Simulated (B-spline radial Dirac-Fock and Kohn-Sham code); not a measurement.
# Bk²⁹⁺: scattering cross sections and density moments

System: berkelium as Bk²⁹⁺, [Xe] 4f14.

Input file task.json (cfg lists n, l and occupation; rrms is the nuclear radius in fm):

```json
{"items": [{
  "Z": 97,
  "q": 29,
  "cfg": [[1, 0, 2], [2, 0, 2], [2, 1, 6], [3, 0, 2], [3, 1, 6], [3, 2, 10], [4, 0, 2], [4, 1, 6], [4, 2, 10], [4, 3, 14], [5, 0, 2], [5, 1, 6]],
  "A": 247,
  "rrms": 5.8153,
  "do": ["scatter"],
  "s": [0.0, 0.05, 0.1, 0.15, 0.2, 0.25, 0.3, 0.35, 0.4, 0.45, 0.5, 0.6, 0.7, 0.8, 0.9, 1.0, 1.1, 1.2, 1.4, 1.6, 1.8, 2.0, 2.5, 3.0, 3.5, 4.0, 5.0, 6.0],
  "pz": [0, 0.1, 0.2, 0.3, 0.4, 0.5, 0.6, 0.8, 1.0, 1.2, 1.4, 1.6, 1.8, 2.0, 2.5, 3.0, 4.0, 5.0, 7.0, 10.0, 15.0, 20.0, 30.0, 40.0, 60.0, 100.0],
  "hv_scatter": [1000, 2000, 8047.8, 20000, 50000, 200000, 500000, 1000000]
}]}
```

Command: `python xray_run.py task.json out`

Level of theory: Dirac-Fock densities; an atomic code on a B-spline grid.

| Quantity | Value |
| --- | --- |
| Sum of ⟨r⟩ | 17.79 bohr |
| Sum of ⟨r²⟩ | 7.373 bohr² |
| Sum of ⟨1/r⟩ | 837.54 per bohr |
| Langevin diamagnetic susceptibility | -5.84 × 10⁻⁶ cm³/mol |
| Lamb shielding (α²/3)Σ⟨1/r⟩ | 14870 ppm |

Coherent scattering is the Thomson cross section weighted by f₀², without anomalous dispersion; incoherent scattering is Klein-Nishina weighted by S. The Lamb formula is the non-relativistic shielding expression. Electron correlation is left out. A dash stands where the photon energy is too low for the impulse approximation behind that column.

| hν (keV) | coherent (b) | incoherent (b) | incoherent per electron (b) |
| --- | --- | --- | --- |
| 1 | 3060 | – | – |
| 2 | 3013 | – | – |
| 8.0478 | 2310 | 4.368 | 0.0642 |
| 20 | 1094 | 12.25 | 0.180 |
| 50 | 328.4 | 21.75 | 0.320 |
| 200 | 33.44 | 24.28 | 0.357 |
| 500 | 6.304 | 18.82 | 0.277 |
| 1000 | 1.682 | 14.10 | 0.207 |

Incoherent scattering overtakes coherent scattering between 200 and 500 keV.

Values without a named source are computed, but for edge energies of neutral atoms, which are taken from tables.
